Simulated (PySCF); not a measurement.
A geometry optimisation on `C(F)(C[C+]1CCCCC1)F`.

Computed with PBE0-D3(BJ)/def2-SVP geometry optimisation, gas phase (PySCF 2.14.0). Start geometry: GFN2-xTB. The command runs a driver script over a list of jobs; the input below is this job's line of settings and its coordinates in Å.

Command:
```bash
OMP_NUM_THREADS=1 python probes_run.py task.json out
```

Input:
```
{"job": {"xc": "PBE0", "basis": "def2-SVP", "d3": "d3bj", "grid": 1, "shake": 0.01, "kind": "geom"}, "charge": 1, "multiplicity": 1}
F      2.218680    -0.514700    -1.747480
C      2.689970    -0.070670    -0.577740
F      2.527810     1.268420    -0.559720
C      1.937460    -0.706490     0.592370
C      0.466710    -0.350760     0.477720
C      0.026980     0.902710     1.080210
C     -1.452490     1.205640     1.028190
C     -2.070910     0.690920    -0.264570
C     -1.873940    -0.813800    -0.340030
C     -0.389550    -1.169330    -0.324970
H      3.757080    -0.310900    -0.524180
H      2.065090    -1.785100     0.525910
H      2.325260    -0.322840     1.506730
H      0.575010     1.683610     0.541380
H      0.422940     0.998790     2.100020
H     -1.612000     2.297280     1.122380
H     -1.953890     0.755350     1.881980
H     -3.161510     0.912000    -0.260910
H     -1.641220     1.176340    -1.118610
H     -2.394300    -1.305650     0.482530
H     -2.336280    -1.207480    -1.282790
H      0.039450    -1.088990    -1.365420
H     -0.218690    -2.220810    -0.149050
```

Output:
```
step   0  E = -511.15521652  max force = 0.038760
step   1  E = -511.16223779  max force = 0.007658
step   2  E = -511.16261847  max force = 0.002245
step   3  E = -511.16263755  max force = 0.001959
step   4  E = -511.16270841  max force = 0.000748
step   5  E = -511.16271780  max force = 0.000418
optimisation converged
```

Energies in Eh; «max force» is the largest Cartesian gradient component in Eh/bohr.

Task: Give the first gradient maximum in eV/Å.

Result: With 1 Eh/bohr = 51.422 eV/Å, 1.993 eV/Å.

Task: How much energy does the optimisation release, in kcal/mol?

Result: E(step 0) − E(last step) = 0.007501 Eh, which is 4.7 kcal/mol.

In short: final energy -511.16272 Eh after 5 steps.

Task: Give the final coordinates.

Result: 0.100 Å rms from the input after alignment:
```
atom  x, y, z in Å
F1     2.4494   -0.5767   -1.4614
C2     2.7977   -0.1153   -0.2496
F3     2.6981    1.2230   -0.2674
C4     1.8521   -0.7002    0.8282
C5     0.4486   -0.3300    0.5470
C6    -0.0479    0.9565    1.0056
C7    -1.5329    1.2463    0.8376
C8    -2.0796    0.6538   -0.4534
C9    -1.8131   -0.8436   -0.5158
C10   -0.3336   -1.1590   -0.3513
H11    3.8397   -0.4026   -0.0342
H12    1.9903   -1.7908    0.8160
H13    2.1871   -0.2967    1.7947
H14    0.5842    1.6308    0.3655
H15    0.3570    1.1865    2.0076
H16   -1.6891    2.3334    0.8756
H17   -2.0719    0.8285    1.7037
H18   -3.1593    0.8458   -0.5264
H19   -1.6204    1.1553   -1.3237
H20   -2.3729   -1.3625    0.2797
H21   -2.1636   -1.2723   -1.4651
H22    0.2414   -0.9480   -1.2970
H23   -0.0974   -2.2278   -0.2041
```

The run took 6.0 min on Intel Xeon at 2.50 GHz, one thread, no GPU, on a shared host, and the process peaked at 0.91 GiB of memory.
Labels such as C1 count atoms from 1, the log's own numbers from 0.
